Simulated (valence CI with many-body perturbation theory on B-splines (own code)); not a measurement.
Values are calculated unless marked as measured or tabulated.
# Sensitivity of CI+MBPT for Cd9+

Method: relativistic CI+MBPT: three valence electrons over a frozen Dirac-Fock core [Kr], a basis of 6 s, 6 p, 5 d, 5 f, 1 g functions for each j, with the one-electron correlation potential Σ1 (screened to all orders), the two-electron term Σ2, the three-electron term Σ3, Breit, model QED; selected single and double excitations, second order for the rest, scaled by the run's own slope (own B-spline code, finite nucleus).

No measured spectrum was set against this ion. As an estimate, terms of the open shell hold to 2 to 4 % of their energy, and close levels can change places. The list stops below the first excitations out of the core. Only levels of the ground parity were solved; by the run's estimate the other parity begins above the list, which can be wrong where configurations are misplaced.

The reference run has the lowest level 4d³ ⁴F_3/2 and an ionisation energy of 173.441 eV. Its largest variational space holds 3478 state functions.

Names give the largest LS component (configuration and term), which can be under half, so a name can repeat, a term be missing and a line seem to break the LS rules; names also repeat where a configuration has a term twice. Letters in brackets count levels of one name in rising energy.

Changed runs:
A. natural orbitals for correlation on → off
B. Davidson tolerance 2e-05 → 0.0003
C. size limit of the variational space 10000 → 1500
D. Davidson iteration limit 60 → 1 (bad on purpose)

Excitation energies of the reference run in cm⁻¹, and shifts in cm⁻¹:

```tsv
Level	Reference	A	B	C	D
4d³ ⁴F_5/2	3834	-40	0	0	+0.3
4d³ ⁴F_7/2	7937	-31	0	0	+0.5
4d³ ⁴F_9/2	11828	+37	0	0	+0.7
4d³ ⁴P_3/2	19518	+617	0	+0.1	+6.5
4d³ ⁴P_1/2	20557	+470	0	-0.1	+5.4
4d³ ²G_7/2	24723	+825	0	-0.2	+6.4
4d³ ²H_9/2 [a]	25683	+851	0	-0.1	+4.6
4d³ ⁴P_5/2	26109	+392	0	0	+5.6
4d³ ²D_3/2 [a]	30850	+909	0	0	+7.2
4d³ ²P_1/2	32812	+1137	0	0	+11
4d³ ²H_11/2	34582	+1012	0	-0.1	+2.6
4d³ ²H_9/2 [b]	36249	+909	0	-0.1	+5.0
Ionisation energy (eV)	173.441	-0.015	0	0	-0.00055
```

No effect on these energies: B.

Run D: The Davidson iterations stopped at their limit.

Time and hardware: 5 timed runs behind this (1 unconverged or failed) lasted 41 to 44 s of wall time each (median 43 s), on one thread of Arm Neoverse V1. The hosts were shared with other jobs.
